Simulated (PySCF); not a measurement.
In(OMe2)Cl3: computed shieldings and shifts

In(OMe2)Cl3, C2H6Cl3InO, point group C1.

Bonds: In1-O2 2.263 Å, In1-Cl11 2.341 Å, In1-Cl12 2.343 Å, In1-Cl13 2.339 Å, O2-C3 1.421 Å, O2-C4 1.420 Å. C3 carries H5, H6, H7; C4 carries H8, H9, H10.

GIAO calculations in PySCF 2.14.0 with density-fitted response routines on the PBE0-D3(BJ)/def2-SVP structure: isolated species, scalar relativity only through the core potential, equivalent atoms averaged; basis pcSseg-1 (def2-TZVP on In).

(1) Give the isotropic shieldings (ppm) with PBE0, wB97X-D.

(2) And the chemical shifts, against references computed in the same way?

(3) Which part of the shielding of Cl11/Cl12/Cl13 depends on the functional?

Results:

(1) 
```
             atoms                       environment   PBE0  wB97X-D
    Cl11/Cl12/Cl13             chlorine bonded to In    967      984
                O2          oxygen bonded to 2 C, In  317.8    322.1
             C3/C4           carbon bonded to O, 3 H  123.6    123.5
H5/H6/H7/H8/H9/H10  hydrogen on a carbon bonded to O  27.62    27.72
HOMO–LUMO gap (eV)                                 –   6.79    10.38
```

(2) 
| atoms | nucleus, reference | PBE0 | wB97X-D |
| --- | --- | --- | --- |
| Cl11/Cl12/Cl13 | $^{35}$Cl, HCl | -24 | -45 |
| O2 | $^{17}$O, H2O | 16.8 | 11.1 |
| C3/C4 | $^{13}$C, TMS | 60.8 | 61.1 |
| H5/H6/H7/H8/H9/H10 | $^{1}$H, TMS | 3.65 | 3.66 |

(3) Diamagnetic: PBE0 1149, wB97X-D 1149 ppm; paramagnetic: PBE0 -182, wB97X-D -165 ppm. The diamagnetic part, set mainly by inner electrons, hardly moves; the paramagnetic part goes with low-lying magnetically allowed excitations and carries the spread.

In is described by an effective core potential, so it has no shielding of its own here; spin–orbit effects on the atoms bonded to it, which can be large, are absent, and the values of these neighbours are rough. Experimental scales use liquid or dissolved standards, which lie at an offset from isolated H2O (liquid H2O: subtract about 36 ppm).

Wall time of the runs with 13 atoms in the input: PBE0/pcSseg-1 In:def2-TZVP NMR shielding, 36 s; wB97X-D/pcSseg-1 In:def2-TZVP NMR shielding, 43 s. They ran on one thread of Arm Neoverse V2. This isn't a like-for-like benchmark. The hosts were shared with other jobs.
